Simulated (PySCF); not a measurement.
Species: C₁₀H₁₃ (charge +1).
SMILES with atom numbers: `[CH3:1][CH+:2][c:3]1[cH:4][cH:5][cH:6][cH:7][c:8]1[CH2:9][CH3:10]` (hydrogens: H11, H12, H13 on C1; H14 on C2; H15 on C4; H16 on C5; H17 on C6; H18 on C7; H19, H20 on C9; H21, H22, H23 on C10)

Method used: PySCF, PBE0-D3(BJ)/def2-SVP geometry optimisation, gas phase.

Question: Give the optimised bond lengths and angles.

Answer: 
```csv
bond,length (Å),order
C1–C2,1.461,single
C2–C3,1.387,single
C3–C4,1.435,aromatic
C4–C5,1.372,aromatic
C5–C6,1.408,aromatic
C6–C7,1.395,aromatic
C7–C8,1.391,aromatic
C8–C9,1.497,single
C9–C10,1.533,single
C3–C8,1.450,aromatic
C1–H11,1.094,single
"C1–H12, C1–H13",1.106,single
C2–H14,1.096,single
C4–H15,1.091,single
C5–H16,1.091,single
C6–H17,1.094,single
C7–H18,1.092,single
"C9–H19, C9–H20",1.100,single
"C10–H21, C10–H22, C10–H23",1.100,single
```

Bonds in one row agree within 0.01 Å and their mean is given. Orders are formal, as drawn. A selection of angles:
```csv
angle,degrees
C1–C2–C3,129.0
C2–C3–C4,120.5
C2–C3–C8,119.8
C4–C3–C8,119.7
C3–C4–C5,120.9
C4–C5–C6,118.8
C5–C6–C7,121.8
C6–C7–C8,121.3
C7–C8–C9,119.4
C3–C8–C7,117.5
C3–C8–C9,123.0
C8–C9–C10,112.3
```

Torsions: C1–C2–C3–C4 2° (synperiplanar); C7–C8–C9–C10 -95° (anticlinal). The mirror-image conformer, all signs reversed, is as good.

C8 (substituted aromatic carbon) is planar (angles 123.0°, 119.4° and 117.5°, sum 359.9°, 0.02 Å off the plane of its three neighbours). C5 (aromatic CH carbon) is planar (angles 120.9°, 120.3° and 118.8°, sum 360.0°, 0.00 Å off the plane of its three neighbours). The 6-membered ring C3–C4–C5–C6–C7–C8 has internal angles of 117.5° to 121.8°; it is planar, 0.00 Å rms from its mean plane, widest ring torsion 0°. C7 (aromatic CH carbon) is planar (angles 121.3°, 119.4° and 119.3°, sum 360.0°, 0.00 Å off the plane of its three neighbours). The 10 C–C bonds span 1.372 Å (C4–C5, aromatic) to 1.533 Å (C9–C10, drawn single), a spread of 0.161 Å. C3 (substituted aromatic carbon) is planar (angles 120.5°, 119.8° and 119.7°, sum 360.0°, 0.00 Å off the plane of its three neighbours). C4 (aromatic CH carbon) is planar (angles 120.9°, 119.7° and 119.4°, sum 360.0°, 0.00 Å off the plane of its three neighbours).

Point group: C1 (no symmetry element, even within 0.4 Å). No PBE0-D3(BJ)/def2-SVP frequencies stand behind this structure, so it isn't proved a minimum.

Time and hardware: the PBE0-D3(BJ)/def2-SVP geometry optimisation behind this (23 atoms in its input) took 5.7 min (wall time) on one thread (processor not recorded).
